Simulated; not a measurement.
Values are calculated unless marked as measured or tabulated.
Sb VII, 45 electrons, occupied as [Kr] 4d8 5p1 (not the ground configuration). Level of theory: scalar-relativistic Kohn-Sham, LDA (Slater exchange, Perdew-Wang correlation), spin-polarised, spherical densities, finite nucleus; open shells are filled with parallel spins first (spin-orbit coupling, left out, can overturn this in heavy ions); Fermi nuclear charge, rms radius 4.6802 fm (a radial shooting solver on a logarithmic mesh with Libxc functionals).

Normalised radial functions P(r) = r R(r), r in bohr:

r         4d down    5p up  5p down
0.001703   0.0000   0.0013   0.0012
0.002582   0.0000   0.0026   0.0026
0.003914   0.0001   0.0054   0.0054
0.005981   0.0004   0.0113   0.0113
0.009067   0.0012   0.0230   0.0228
0.01374    0.0038   0.0449   0.0447
0.02083    0.0116   0.0828   0.0824
0.03158    0.0332   0.1383   0.1375
0.04788    0.0878   0.1952   0.1942
0.07258    0.2055   0.1997   0.1986
0.11       0.4012   0.0712   0.0707
0.1668     0.5914  -0.1827  -0.1818
0.2528     0.5207  -0.3043  -0.3026
0.3832    -0.0451   0.0112   0.0117
0.5809    -0.8347   0.4506   0.4483
0.8806    -1.1148   0.2107   0.2088
1.335     -0.7061  -0.5839  -0.5804
2.024     -0.2094  -0.8285  -0.8244
3.068     -0.0220  -0.3433  -0.3525
4.65      -0.0005  -0.0362  -0.0400

4d down: eigenvalue -116.35 eV, 1 radial node at r = 0.374 bohr, <r> = 0.957 bohr, 90 % of the charge inside 1.45 bohr. 5p up: eigenvalue -67.061 eV, 3 radial nodes at r = 0.125, 0.380, 0.990 bohr, <r> = 1.94 bohr, 90 % of the charge inside 2.75 bohr. 5p down (empty): eigenvalue -64.954 eV, 3 radial nodes at r = 0.125, 0.380, 0.990 bohr, <r> = 1.95 bohr, 90 % of the charge inside 2.78 bohr.

Timing: the run behind this took 0.17 s on one thread (processor not recorded).
